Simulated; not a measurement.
Program: an electronic-structure code. Geometries: PBE0-D4/def2-TZVP. ΔE: electronic, gas phase. CCSD(T)/CBS adds triple-zeta CCSD(T) − MP2 to the extrapolated MP2 energy (def2 sets, frozen cores). This one scheme is used for every species. DFT in def2-TZVPP. One conformer a species, not always the lowest.

Reaction (ligand exchange at the Si–O bond): `CN(C)[Si](O)(N(C)C)N(C)C` + NH₃ → `CN(C)[Si](N)(N(C)C)N(C)C` + H₂O

`CN(C)[Si](O)(N(C)C)N(C)C`:

```xyz
30

C    -0.529    0.456   -2.781
N    -0.808    0.467   -1.366
C    -2.200    0.268   -1.061
Si    0.460    0.326   -0.222
O     1.766    1.176   -0.774
N    -0.173    0.913    1.262
C     0.145    0.332    2.540
C    -0.840    2.185    1.362
N     1.073   -1.261   -0.062
C     0.196   -2.401   -0.068
C     2.426   -1.572    0.323
H     0.533    0.629   -2.961
H    -0.802   -0.503   -3.247
H    -1.093    1.243   -3.299
H    -2.818    1.076   -1.477
H    -2.583   -0.676   -1.478
H    -2.354    0.245    0.019
H     1.751    2.117   -0.597
H     0.821    0.968    3.130
H     0.627   -0.637    2.407
H    -0.763    0.179    3.140
H    -1.074    2.573    0.368
H    -1.786    2.099    1.915
H    -0.228    2.935    1.887
H     0.576   -3.187   -0.735
H     0.082   -2.849    0.931
H    -0.798   -2.120   -0.422
H     3.049   -0.679    0.267
H     2.486   -1.974    1.346
H     2.858   -2.327   -0.348
```

NH₃:

Cartesian coordinates in Å:
```
N 0.142 0.109 0.218
H -0.344 -0.742 0.473
H -0.554 0.753 -0.137
H 0.757 -0.119 -0.553
```

`CN(C)[Si](N)(N(C)C)N(C)C`:

Cartesian coordinates in Å:
```
C -1.133 -2.104 0.417
N -1.190 -1.004 -0.514
C -1.756 -1.393 -1.782
Si -0.183 0.380 -0.317
N -0.731 1.500 -1.509
N -0.321 0.806 1.348
C -1.574 0.724 2.056
C 0.600 1.718 1.980
N 1.509 0.222 -0.604
C 2.100 0.351 -1.913
C 2.352 -0.516 0.304
H -0.667 -1.794 1.353
H -2.139 -2.481 0.649
H -0.554 -2.950 0.016
H -2.803 -1.708 -1.666
H -1.724 -0.566 -2.490
H -1.213 -2.239 -2.231
H -1.721 1.682 -1.563
H -0.218 2.361 -1.614
H -2.275 0.080 1.525
H -1.433 0.315 3.066
H -2.044 1.713 2.171
H 1.513 1.813 1.393
H 0.875 1.371 2.986
H 0.165 2.723 2.094
H 2.352 -0.629 -2.347
H 1.416 0.850 -2.598
H 3.031 0.932 -1.869
H 2.587 -1.521 -0.080
H 3.309 0.000 0.464
H 1.868 -0.633 1.274
```

H₂O:

Cartesian coordinates in Å:
```
O -0.133 0.129 -0.343
H -0.609 0.088 0.490
H 0.741 -0.216 -0.147
```

```tsv
level	ΔE (eV)
revPBE-D4	0.51
PBE	0.59
BLYP	0.67
r2SCAN	0.61
r2SCANh	0.61
MP2/def2-SVP	0.56
HF/def2-TZVPP	0.71
MP2/def2-QZVPP	0.53
```

Task: What does CCSD(T)/CBS give? (Estimate.)

Result: Computed: +0.54 eV. The listed levels differ from it by -0.03, 0.05, 0.13, 0.07, 0.07, 0.02, 0.17, -0.01 eV.

Largest T1 diagnostic among the species: 0.011.

The D4 term adds −0.06 eV with B3LYP and −0.03 eV with PBE0; it sums over pairs of atoms, weighted by their polarisabilities, and B3LYP, whose exchange is more repulsive, gets the larger term. Leaving LDA and LC-ωPBE aside and taking each functional with its dispersion term where it has one, the values, not all of them listed here, spread over 0.12 eV, from revPBE-D4 to B97M-V. LDA lies −0.06 eV from PBE without D4.

B3LYP here is the variant with VWN-RPA as its local correlation; programs differ in this.

CCSD(T)/CBS has its own doubt, a few kJ/mol and more with outer-core shells, so smaller differences from it don't rank the levels.

Wall times of runs on species here (3 to 31 atoms): PBE0-D4/def2-TZVPP single point (4 runs), 0.2 to 2.3 s each on 2 to 11 threads, plus one NVIDIA H100 GPU for 2 of the runs; PBE-D4/def2-TZVPP single point (4 runs), 0.25 to 2.6 s each on 2 to 11 threads, plus one NVIDIA H100 GPU for 2 of the runs; LC-wPBE/def2-TZVPP single point (3 runs), 0.75 to 2.5 s each on 2 to 11 threads, plus one NVIDIA H100 GPU for 2 of the runs; PBE0-D4/def2-TZVP vibrational analysis (2 runs), 0.8 to 7.5 s each on 2 threads; MP2/def2-QZVPP single point (2 runs), 6.5 to 7 s each on one NVIDIA H100 GPU, with 11 threads; CCSD(T)/def2-TZVPP single point (4 runs), 0.3 to 89 s each on 2 to 11 threads, plus one NVIDIA H100 GPU for 2 of the runs. The processor was AMD EPYC 7R13 (where recorded). Some hosts were shared with other jobs. The program was a development build.
